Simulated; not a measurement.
A set of 12 reactions (redistribution), with CCSD(T)/CBS values in kJ/mol:

| reaction | ΔE |
| --- | --- |
| `[OH][SnH3]` + `NB(O)Cl` → `[OH][SnH2][OH]` + `NBCl` | 74.9 |
| `F[Si]1(F)CO1` + `CO[SiH2]N[SiH2]Cl` → `CO[Si]1(F)CO1` + `F[SiH2]N[SiH2]Cl` | -10.0 |
| `[F][Hf]([F])([Cl])[Cl]` + `C[SiH](Cl)CN` → `[NH2][Hf]([F])([F])[Cl]` + `C[SiH](Cl)CCl` | 66.2 |
| `N[SiH2]BF` + `CB(O)[SiH3]` → `FB[SiH2][SiH3]` + `CB(N)O` | -101.0 |
| `[OH][Sc]([OH])[F]` + `N[CH2][GeH3]` → `[NH2][Sc]([OH])[F]` + `O[CH2][GeH3]` | 88.8 |
| `[F][InH][SeH]` + `[OH][Al]([F])[CH2]CF` → `[OH][Al]([F])[CH2][SeH]` + `F[CH2][InH][F]` | 158.8 |
| `BS[SiH3]` + `CB(C)CO` → `BS[SiH2]C` + `CBCO` | 3.5 |
| `CC[Si]SC` + `[OH][Ti]([OH])([Cl])[Cl]` → `CC[Si]O` + `C[S][Ti]([OH])([Cl])[Cl]` | -5.2 |
| `C[CH2][AlH][CH2]N` + `[SiH3][AlH][S][SiH3]` → `C[CH2][AlH][AlH][SiH3]` + `NCS[SiH3]` | 157.5 |
| `N[SiH](N)[GeH3]` + `N[SiH2][GeH3]` → `N[SiH](N)N` + `[GeH3][SiH2][GeH3]` | -46.7 |
| `O[SiH2]CBr` + `NB1C[SiH2]1` → `N[SiH](O)CBr` + `B1C[SiH2]1` | 56.1 |
| `C[S][AlH][CH2]F` + `F[SiH](F)Cl` → `F[CH2][AlH2]` + `CS[Si](F)(F)Cl` | 59.8 |

Calculated with an electronic-structure code (gas phase, PBE0-D4/def2-TZVP geometries, no zero-point term in ΔE). CCSD(T)/CBS is the MP2 limit (def2-TZVPP, def2-QZVPP) plus CCSD(T) − MP2 in def2-TZVPP, frozen cores. This one scheme is used for every species. DFT in def2-TZVPP. B3LYP here is the variant with VWN-RPA as its local correlation; programs differ in this. Elements past krypton have def2 core potentials. For Br, Ge, Hf, In, Sc, Se, Sn, Ti outer-core shells are correlated without core-valence functions, which leaves a few kJ/mol of doubt a bond. Scalar relativity is left out up to krypton. One conformer a species, not always the lowest. Close contacts that the SMILES don't draw, and that count in the energies: Se···Al 2.74 Å in `[OH][Al]([F])[CH2][SeH]`.

Problem. Give the mean, mean absolute and largest difference (level minus CCSD(T)/CBS, kJ/mol) for: PBE0-D4, B3LYP-D4, ωB97X-V, ωB97M-V, B2PLYP, PBE, r2SCAN, PBE0, B3LYP, MP2/def2-TZVPP, SCS-MP2/def2-TZVPP, HF/def2-QZVPP, HF/CBS(def2), MP2/CBS(def2). (Best estimate.)

Solution. The program gave:
```json
{"level": "PBE0-D4", "mean": "1.0", "mean absolute": "5.7", "largest": "12.4"}
{"level": "B3LYP-D4", "mean": "0.8", "mean absolute": "3.2", "largest": "7.1"}
{"level": "ωB97X-V", "mean": "1.8", "mean absolute": "3.8", "largest": "10.4"}
{"level": "ωB97M-V", "mean": "2.0", "mean absolute": "3.6", "largest": "10.3"}
{"level": "B2PLYP", "mean": "0.5", "mean absolute": "2.4", "largest": "6.7"}
{"level": "PBE", "mean": "-1.2", "mean absolute": "6.5", "largest": "-20.3"}
{"level": "r2SCAN", "mean": "1.0", "mean absolute": "3.9", "largest": "9.2"}
{"level": "PBE0", "mean": "0.8", "mean absolute": "6.2", "largest": "-14.4"}
{"level": "B3LYP", "mean": "0.8", "mean absolute": "4.6", "largest": "10.9"}
{"level": "MP2/def2-TZVPP", "mean": "0.7", "mean absolute": "2.8", "largest": "9.6"}
{"level": "SCS-MP2/def2-TZVPP", "mean": "0.5", "mean absolute": "1.8", "largest": "-4.3"}
{"level": "HF/def2-QZVPP", "mean": "5.5", "mean absolute": "8.6", "largest": "24.6"}
{"level": "HF/CBS(def2)", "mean": "5.5", "mean absolute": "8.6", "largest": "24.5"}
{"level": "MP2/CBS(def2)", "mean": "0.5", "mean absolute": "3.3", "largest": "13.2"}
```

The largest T1 diagnostic in the set is 0.025, for `C[S][Ti]([OH])([Cl])[Cl]` (customary mark 0.02).

CCSD(T)/CBS is a level of theory with its own doubt, and the functionals carry their triple-zeta basis error, so these figures describe this set and don't rank the functionals.

Wall-clock times of runs on species here (5 to 15 atoms): PBE0-D4/def2-TZVPP single point (48 runs), 0.8 to 6 s each on 2 to 4 threads, plus one NVIDIA H100 GPU for 2 of the runs; wB97X-V/def2-TZVPP single point (48 runs), 2.5 to 16 s each on 2 to 4 threads, plus one NVIDIA H100 GPU for 2 of the runs; wB97M-V/def2-TZVPP single point (48 runs), 3.2 to 20 s each on 2 to 4 threads, plus one NVIDIA H100 GPU for 2 of the runs; MP2/def2-QZVPP single point (44 runs), 4.2 to 49 s each on 2 to 4 threads, plus one NVIDIA H100 GPU for 3 of the runs; PBE0-D4/def2-TZVP relaxation (48 runs), 5.5 s to 2 min each on 2 to 4 threads, plus one NVIDIA H100 GPU for 3 of the runs; PBE0-D4/def2-TZVP vibrational analysis (38 runs), 21 s to 6.2 min each on 2 to 4 threads. They ran on various AMD EPYC, Arm Neoverse and Intel Xeon processors (where recorded). Some hosts and some GPUs were shared with other jobs. The program was a development build.
